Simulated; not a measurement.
All-electron atom: Tb3+ in [Kr] 4d10 4f9 5s1 5p6 (not the ground configuration).

Calculated with a radial shooting solver on a logarithmic mesh with Libxc functionals: Dirac Kohn-Sham, PBEsol, spin-unpolarised, spherical densities, finite nucleus; open shells are shared between the two j in proportion to 2j + 1; Fermi nuclear charge, rms radius 5.06 fm.

Energy parts (hartree):
| part | energy |
|---|---|
| total | -11710.8459 |
| kinetic | 12804.1655 |
| electron-nucleus | -28766.4537 |
| Hartree | 4503.8711 |
| exchange-correlation | -252.4289 |

Orbitals (lengths in bohr, moments of r in powers of bohr; r(max) is where P^2 peaks):
orbital     occ.  eigenvalue (hartree)      <r>   <1/r>   r(max)
1s1/2          2             -1903.757  0.02151   73.07  0.01365
2s1/2          2             -316.3288  0.09098   17.47  0.07769
2p1/2          2             -300.7220  0.07591   17.45  0.05860
2p3/2          4             -273.3015  0.08285   15.35  0.06452
3s1/2          2             -70.96121   0.2390   6.374   0.2201
3p1/2          2             -64.16524   0.2287   6.291   0.2073
3p3/2          4             -58.50500   0.2419   5.758   0.2198
3d3/2          4             -46.77713   0.2141   5.639   0.1743
3d5/2          6             -45.54151   0.2182   5.507   0.1778
4s1/2          2             -14.89098   0.5418   2.663   0.5053
4p1/2          2             -12.22862   0.5531   2.556   0.5090
4p3/2          4             -10.96819   0.5834   2.373   0.5358
4d3/2          4              -6.58058   0.6182   2.152   0.5424
4d5/2          6              -6.35308   0.6290   2.107   0.5511
4f5/2    3.85714              -1.17829   0.8510   1.550   0.5530
4f7/2    5.14286              -1.14853   0.8638   1.530   0.5582
5s1/2          1              -2.78140    1.307   1.019    1.177
5p1/2          2              -2.04561    1.453  0.9059    1.280
5p3/2          4              -1.87101    1.541  0.8453    1.357
5d3/2          0              -0.91616    2.125  0.6004    1.771
5d5/2          0              -0.89928    2.162  0.5891    1.804
6s1/2          0              -0.83072    3.078  0.4176    2.848
6p1/2          0              -0.65135    3.540  0.3626    3.279
6p3/2          0              -0.62019    3.696  0.3465    3.436

The highest occupied level is 4f7/2 at -31.253 eV. The density falls to 0.001 e/bohr^3 at r = 3.25 bohr. The electron density at the nucleus is 6.854e+05 e/bohr^3. Summed over all electrons, <r^2> = 34.68 bohr^2, which gives a Langevin (diamagnetic) susceptibility term of -27.5 x 10^-6 cm^3/mol.

Cost: the calculation behind this took 0.18 s on one thread (processor not recorded).
